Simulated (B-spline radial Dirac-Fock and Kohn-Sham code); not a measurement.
**X-ray scattering factor of Cr⁺**

System: Cr⁺, configuration [Ar] 3d3 4s2 (not the ground configuration).

Level of theory: Dirac-Fock orbitals of the configuration average with a finite nucleus; an atomic code on a B-spline grid. f₀ is the Fourier transform of the spherical electron density, S the Waller-Hartree incoherent function, and s = sin θ/λ.

```tsv
s (Å⁻¹)	f₀	S
0	23.000	0.000
0.09	21.351	2.171
0.11	20.698	2.821
0.13	20.017	3.418
0.16	18.991	4.233
0.2	17.678	5.251
0.24	16.450	6.255
0.29	15.021	7.470
0.35	13.443	8.807
0.43	11.598	10.359
0.52	9.934	11.841
0.63	8.479	13.318
0.77	7.310	14.732
0.93	6.469	15.913
1.13	5.654	17.057
1.38	4.690	18.218
1.67	3.659	19.272
2.03	2.671	20.196
2.47	1.928	20.909
3.01	1.473	21.445
3.66	1.217	21.872
4.44	1.030	22.238
5.4	0.835	22.544
```

f₀ starts at the number of electrons, 23, and has fallen to half at s ≈ 0.44 Å⁻¹. The sum of ⟨r²⟩ over the electrons is 32.27 bohr².

Values without a named source are computed, but for edge energies of neutral atoms, which are taken from tables.
